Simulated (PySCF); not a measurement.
Isomers of C6H7O2PS, mass 173.990 u with the commonest isotopes. Theory: PBE0/pcSseg-1 in PySCF (dipole) on a GFN2-xTB geometry, gas phase. One conformer each, none proved a minimum here; rigid rotors.

Question: Order these by rotational constant A, largest first.
A. `[CH3:1][O:2][C:3](=[O:4])[c:5]1[p:6][cH:7][c:8]([CH3:9])[s:10]1` with C1–O2–C3–O4 0°, O2–C3–C5–P6 0°
B. `[CH3:1][O:2][C:3](=[O:4])[c:5]1[p:6][c:7]([CH3:8])[cH:9][s:10]1` with C1–O2–C3–O4 0°, O2–C3–C5–P6 0°
C. `[CH3:1][O:2][C:3](=[O:4])[c:5]1[s:6][cH:7][p:8][c:9]1[CH3:10]` with C1–O2–C3–O4 0°, O2–C3–C5–S6 0°

Answer: A (2342 MHz), B (2033 MHz), C (1846 MHz).

Question: Order these by rotational constant B, smallest first.
A. `[CH3:1][O:2][C:3](=[O:4])[c:5]1[p:6][c:7]([CH3:8])[cH:9][s:10]1` with C1–O2–C3–O4 0°, O2–C3–C5–P6 0°
B. `[CH3:1][O:2][C:3](=[O:4])[c:5]1[p:6][cH:7][c:8]([CH3:9])[s:10]1` with C1–O2–C3–O4 0°, O2–C3–C5–P6 0°
C. `[CH3:1][O:2][C:3](=[O:4])[c:5]1[s:6][cH:7][p:8][c:9]1[CH3:10]` with C1–O2–C3–O4 0°, O2–C3–C5–S6 0°

Answer: B (643.3 MHz), A (679.0 MHz), C (751.9 MHz).

```json
{"SMILES": "COC(=O)c1pc(C)cs1", "point group": "Cs", "Ia (u·Å²)": "248.60", "Ib (u·Å²)": "744.25", "Ic (u·Å²)": "986.56", "κ": "-0.78", "μa (D)": "1.87", "μb (D)": "1.39", "μc (D)": "0.00"}
{"SMILES": "COC(=O)c1scpc1C", "point group": "Cs", "Ia (u·Å²)": "273.75", "Ib (u·Å²)": "672.11", "Ic (u·Å²)": "939.60", "κ": "-0.67", "μa (D)": "1.05", "μb (D)": "1.54", "μc (D)": "0.00"}
{"SMILES": "COC(=O)c1pcc(C)s1", "point group": "Cs", "Ia (u·Å²)": "215.80", "Ib (u·Å²)": "785.55", "Ic (u·Å²)": "995.05", "κ": "-0.85", "μa (D)": "1.90", "μb (D)": "1.21", "μc (D)": "0.00"}
```

Timing: 3 timed runs behind this (PBE0/pcSseg-1 NMR shielding; inputs of 17 atoms) needed 47 s to 1.7 min of wall time each, on one thread of Arm Neoverse V1 (where recorded). Some hosts were shared with other jobs, which can slow a run.
